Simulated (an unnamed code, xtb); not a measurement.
Two structures of FH3InOSi

Structure I is `O[SiH2][In][F]`, a doublet and structure II is a doublet given by its coordinates. Both are gas-phase species (loosely bound parts included), relaxed with PBE0-D3(BJ)/def2-SVP; the shapes shown needn't be the lowest conformers.

I (Å):

```xyz
7

F     0.4564   -4.1819    0.9431
In    1.5826   -3.1437   -0.4459
O    -0.9036   -2.0728    1.4524
Si   -0.6004   -1.3912   -0.0129
H    -0.5426   -2.9986    1.4762
H    -1.5973   -1.6809   -1.0926
H    -0.3642    0.0754    0.0967
```

II (Å):

```csv
atom,x (Å),y (Å),z (Å)
F,-2.8145,-3.5175,0.5526
In,-3.1540,-3.3030,-1.5028
O,-0.9083,-2.5273,-0.5511
Si,0.5710,-1.7862,-0.3077
H,-1.4610,-2.8910,0.2102
H,0.4504,-0.6183,0.6305
H,1.0320,-1.3161,-1.6518
```

Close contacts (Å): F1–In2 2.09, In2–O3 2.56, O3–Si4 1.67, In2–H5 2.44, O3–H5 1.01, Si4–H6 1.50, Si4–H7 1.50.

Q: Which of the two would you expect CCSD(T)/def2-SVP + ΔMP2/def2-TZVPP electronic energies to favour?

A: Too close to call at this level: CCSD(T)/def2-SVP + ΔMP2/def2-TZVPP gives E(II) − E(I) = +2.79 kJ/mol.

Level by level:

| level | geometry | E(II) − E(I) (kJ/mol) | departure from the last row (kJ/mol) | job, with rough time for the two |
| --- | --- | --- | --- | --- |
| PBE0-D3(BJ)/def2-SVP | PBE0-D3(BJ)/def2-SVP | +8.98 | +6.19 | optimisation, 2.1 min |
| HF/def2-SVP | PBE0-D3(BJ)/def2-SVP | −15.37 | −18.16 | part of the CCSD(T) run |
| MP2/def2-SVP | PBE0-D3(BJ)/def2-SVP | −7.23 | −10.02 | part of the CCSD(T) run |
| CCSD(T)/def2-SVP | PBE0-D3(BJ)/def2-SVP | −4.29 | −7.08 | single point |
| CCSD(T)/def2-SVP + ΔMP2/def2-TZVPP | PBE0-D3(BJ)/def2-SVP | +2.79 |  | single point, 36 s |

The largest departure from CCSD(T)/def2-SVP + ΔMP2/def2-TZVPP is that of HF/def2-SVP, 18.16 kJ/mol. Levels run at GFN2-xTB geometries aren't shown. The last row adds to CCSD(T) the change of the MP2 difference between the two basis sets, here +7.08 kJ/mol.

With harmonic frequencies from PBE0-D3(BJ)/def2-SVP (ideal gas, rigid rotor, one conformer each, 298.15 K, 1 atm): on the last row, ΔE + ΔZPE = −0.16 kJ/mol. A mode under 50 cm⁻¹ makes harmonic enthalpies and free energies unreliable, so none is given.

Open shells are spin-unrestricted. The correlated steps freeze 11 core orbitals; the filled d shell of In is correlated, in a basis made for valence electrons. Atoms past krypton carry core potentials in the def2 sets and no spin–orbit term is included. Programs: unnamed code; the last row on 2 threads of Intel(R) Xeon(R) 6975P-C (Granite Rapids) on a shared host.

Run times: on 2 threads of Intel Xeon 6975P-C (Granite Rapids). The machines were shared, and the unnamed code was a development build.
